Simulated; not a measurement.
`C[CH2][InH][OH]` + `N[SiH3]` → `[OH][InH][NH][SiH3]` + ethane  (ligand exchange at the In–C bond)

Computed with an electronic-structure code on PBE0-D4/def2-TZVP structures; ΔE is electronic, products minus reactants. CCSD(T)/CBS adds triple-zeta CCSD(T) − MP2 to the extrapolated MP2 energy (def2 sets, frozen cores). This one scheme is used for every species. DFT in def2-TZVPP. HSE06 is defined as in plane-wave codes. def2 core potentials past Kr. For In outer-core shells are correlated without core-valence functions, which leaves a few kJ/mol of doubt a bond. Each species was taken in one conformer, which may not be the lowest.

```json
{"level": "LDA (SPW92)", "ΔE (kJ/mol)": "-49.8"}
{"level": "HSE06", "ΔE (kJ/mol)": "-53.6"}
{"level": "MP2/def2-SVP", "ΔE (kJ/mol)": "-71.7"}
{"level": "CCSD(T)/def2-SVP", "ΔE (kJ/mol)": "-69.7"}
```

Question: What does CCSD(T)/CBS give? (An estimate is asked.)

Answer: the program gave: -60.9 kJ/mol. The listed levels differ from it by 11.1, 7.3, -10.8, -8.8 kJ/mol.

Largest T1 diagnostic among the species: 0.015.

Leaving LDA and LC-ωPBE aside and taking each functional with its dispersion term where it has one, the values, not all of them listed here, spread over 10.8 kJ/mol, from BHLYP-D4 to PBE-D4. In def2-TZVPP, CCSD(T) changes the Hartree–Fock value by +7.9 kJ/mol (the triples alone add +0.0 kJ/mol) and MP2 changes it by +7.9 kJ/mol.

CCSD(T)/CBS has its own doubt, a few kJ/mol and more with outer-core shells, so smaller differences from it don't rank the levels.

Wall times of runs on species here (7 to 11 atoms): PBE-D4/def2-TZVPP single point (4 runs), 0.65 to 2.6 s each; PBE0-D4/def2-TZVPP single point (4 runs), 0.6 to 3 s each; PBE0-D4/def2-TZVP relaxation (4 runs), 2.7 to 68 s each; PBE0-D4/def2-TZVP vibrational analysis (4 runs), 15 s to 2.3 min each. They ran on 2 to 4 threads of various Arm Neoverse and Intel Xeon processors (where recorded). Some hosts were shared, and the program was a development build.
